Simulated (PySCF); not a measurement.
Two-component Hartree-Fock for Np⁸²⁺ (neptunium, charge +82)

Start: [Ne] 3s1; 3s1/2 filled at m_j = +1/2. Calculated with PySCF 2.14 in an uncontracted even-tempered set (17 s from 35 bohr⁻², ratio 2.4; 15 p from 45 bohr⁻², ratio 2.4; 4 d from 140 bohr⁻², ratio 2.6; 4 f from 210 bohr⁻², ratio 2.6): generalised Hartree-Fock with the X2C-1e Hamiltonian and a Gaussian nucleus; one run each with spin-orbit coupling (SO) switched off, then screened by Boettger's factors.

| spinor shell | electrons | ε, spin-free (eV) | ε, screened SO (eV) | weight of nominal j (screened SO) | rms radius, screened SO (bohr) |
| --- | --- | --- | --- | --- | --- |
| 1s1/2 | 2 | -127888.7 | -127826.3 | 1.000 | 0.0150 |
| 2s1/2 | 2 | -30557.0 | -30541.3 | 1.000 | 0.0600 |
| 2p1/2 | 2 | -26748.4 | -29829.2 | 1.000 | 0.0501 |
| 3s1/2 | 1 | -12518.6 | -12515.8 | 1.000 | 0.144 |

Question: Where does 2p3/2 lie, and what is the 2p spin-orbit splitting (screened SO)?

Answer: At -25672.7 eV, 4156.5 eV above 2p1/2.

```tsv
quantity	spin-free	screened SO
E (hartree)	-19010.53944	-19081.19055
M_J	1/2	1/2
⟨J²⟩	0.750	0.750
⟨L²⟩	0.000	0.102
⟨S²⟩	0.750	0.852
```

Each row is a mean over spinors that exchange with the open shell spreads.

Breit and QED terms are absent; they matter most for the inner s and p1/2 levels.

Densities and radii are taken from the X2C orbitals without a picture-change correction, which distorts them close to the nucleus.

Without spin-orbit coupling the j labels of p, d and f shells carry no meaning; the spin-free column gives the mean over the occupied spinors of each nl shell.
